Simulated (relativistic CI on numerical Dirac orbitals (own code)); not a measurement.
# Ions with 47 electrons, Ho²⁰⁺ to Rn³⁹⁺

Calculated at this level of theory: Dirac-Coulomb-Breit CI, KLI orbitals optimised for each configuration, QED by a radiative potential, unscaled Slater integrals (own radial code, finite nucleus).

Configuration list (outside the closed core [Kr]): 4d10.5s, 4d10.4f, 4d10.5p, 4d10.5d, 4d10.5f, 4d9.5s.4f, 4d10.6s. Levels of other configurations are missing.

Energies above each ion's lowest level, in eV. Levels are followed by their leading LS label, which can pass from one level to another where the coupling changes.

| Ion | 4d10.4f 2F°_5/2 | 4d10.4f 2F°_7/2 | 4d10.5s 2S_1/2 | 4d10.5p 2P°_1/2 | 4d10.5p 2P°_3/2 | 4d10.5d 2D_3/2 | 4d10.5d 2D_5/2 |
| --- | --- | --- | --- | --- | --- | --- | --- |
| Ho²⁰⁺ | 0 | 1.6447 | 54.41 | 86.699 | 100.77 | 155.05 | 157.81 |
| Er²¹⁺ | 0 | 1.8683 | 65.266 | 99.028 | 114.65 | 171.37 | 174.46 |
| Tm²²⁺ | 0 | 2.1104 | 76.615 | 111.86 | 129.14 | 188.32 | 191.75 |
| Yb²³⁺ | 0 | 2.3721 | 88.448 | 125.19 | 144.25 | 205.88 | 209.69 |
| Lu²⁴⁺ | 0 | 2.6543 | 100.75 | 139 | 159.98 | 224.05 | 228.26 |
| Hf²⁵⁺ | 0 | 2.9581 | 113.51 | 153.27 | 176.3 | 242.83 | 247.47 |
| Ta²⁶⁺ | 0 | 3.2843 | 126.71 | 168 | 193.23 | 262.21 | 267.31 |
| W²⁷⁺ | 0 | 3.6341 | 140.34 | 183.18 | 210.76 | 282.19 | 287.79 |
| Re²⁸⁺ | 0 | 4.0085 | 154.39 | 198.78 | 228.87 | 302.77 | 308.89 |
| Os²⁹⁺ | 0 | 4.4086 | 168.85 | 214.81 | 247.58 | 323.94 | 330.61 |
| Ir³⁰⁺ | 0 | 4.8355 | 183.7 | 231.24 | 266.87 | 345.69 | 352.96 |
| Pt³¹⁺ | 0 | 5.2903 | 198.93 | 248.07 | 286.74 | 368.03 | 375.93 |
| Au³²⁺ | 0 | 5.7741 | 214.53 | 265.29 | 307.19 | 390.95 | 399.53 |
| Hg³³⁺ | 0 | 6.2881 | 230.49 | 282.87 | 328.21 | 414.46 | 423.74 |
| Tl³⁴⁺ | 0 | 6.8335 | 246.79 | 300.81 | 349.81 | 438.54 | 448.58 |
| Pb³⁵⁺ | 0 | 7.4115 | 263.41 | 319.09 | 371.97 | 463.19 | 474.03 |
| Bi³⁶⁺ | 0 | 8.0233 | 280.35 | 337.7 | 394.7 | 488.42 | 500.09 |
| At³⁸⁺ | 0 | 9.3532 | 315.09 | 375.84 | 441.85 | 540.58 | 554.08 |
| Rn³⁹⁺ | 0 | 10.074 | 332.89 | 395.35 | 466.26 | 567.51 | 582 |

The lowest level keeps the configuration 4d10.4f and J = 5/2 throughout.

Between Z = 82 and 86 the energy of 4d10.4f 2F°_7/2 follows a local power law Z^6.4. For orientation: electrostatic splittings inside a shell grow about linearly with the screened charge, excitations that change n as its square, and fine structure as its fourth power; written in Z itself the exponents are larger, since the screened charge grows faster in proportion.

Cost: 19 timed runs behind this needed 0.37 to 0.41 s of wall time each (median 0.39 s), on one thread (processor not recorded).
